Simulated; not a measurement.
A nudged elastic band was laid between two geometries of H3P + H4Sn (9 atoms, charge 0, multiplicity 1).

Level of theory: RKS BHLYP-D4/def2-SVP.

```yaml
movable_images: 7
climbing_image: yes
spring: 5.0 eV/Å²
optimiser: quadratic models (default)
start_path: through a guess of the saddle point
force_threshold: 0.05 eV/Å
iteration_limit: 60
end_points: relaxed
```

Image 0:

```xyz
9
Properties=species:S:1:pos:R:3
Sn 0.496 -0.091 -0.204
H 0.811 -0.222 1.466
H 1.951 0.200 -1.043
H -0.587 1.196 -0.471
H -0.198 -1.543 -0.765
P -3.373 0.235 1.538
H -2.901 -0.649 0.538
H -3.792 -0.809 2.401
H -2.108 0.372 2.159
```

Image 8:

```xyz
9
Properties=species:S:1:pos:R:3
Sn -0.593 -0.155 -0.630
H 0.188 0.228 3.338
H 0.868 0.033 0.229
H -0.719 1.071 -1.810
H -0.606 -1.681 -1.395
P -2.512 0.115 0.988
H -3.491 -0.309 0.054
H -2.348 -1.174 1.554
H -0.487 0.560 3.291
```

(1) What changes between the two ends?

(2) Give the energies along the band, and the barrier.

(3) What is the geometry of the highest image?

The band took 32 iterations and about 6 core-minutes.

Answers

(1) Bonds broken: Sn1–H2, P6–H9. Bonds formed: Sn1–P6, H2–H9. H3P + H4Sn becomes H2 + H5PSn.

(2) It converged. The highest image is number 4 of 0 to 8, 3.06 eV above the first end and 3.09 eV above the last; the last end lies 0.03 eV below the first. Neighbouring images differ by up to 3.0 eV, so the band resolves the path poorly. A vibrational analysis at the climbing image gives one clearly imaginary mode, 1787i cm⁻¹: a first-order saddle point. The orbitals stay closed-shell, which can raise the energy where a bond breaks towards radicals; this wasn't checked here.

```tsv
image	path coordinate (Å)	energy (eV)	Sn1–H2 (Å)	P6–H9 (Å)	Sn1–P6 (Å)
0	0.00	0.00	1.70	1.42	4.26
1	1.58	0.01	1.70	1.42	4.54
2	3.16	0.02	1.71	1.42	4.47
3	4.74	0.11	1.71	1.41	3.73
4	6.32	3.06	2.02	1.94	2.96
5	8.52	0.06	3.26	3.06	2.54
6	10.72	0.00	4.73	4.67	2.53
7	12.93	-0.01	3.93	4.16	2.53
8	15.13	-0.03	4.06	3.10	2.52
```

(3) 
```xyz
9
Properties=species:S:1:pos:R:3
Sn -0.108 0.085 -0.176
H -0.168 -0.644 1.703
H 1.595 0.184 0.097
H -0.608 1.660 -0.587
H -0.474 -1.251 -1.145
P -2.893 -0.089 0.818
H -3.049 -1.384 1.378
H -2.892 0.585 2.066
H -1.105 -0.459 1.467
```

Run time: 6.2 min on 1 thread of Intel(R) Xeon(R) 6975P-C (Granite Rapids), on a shared host, peak memory 0.21 GiB.
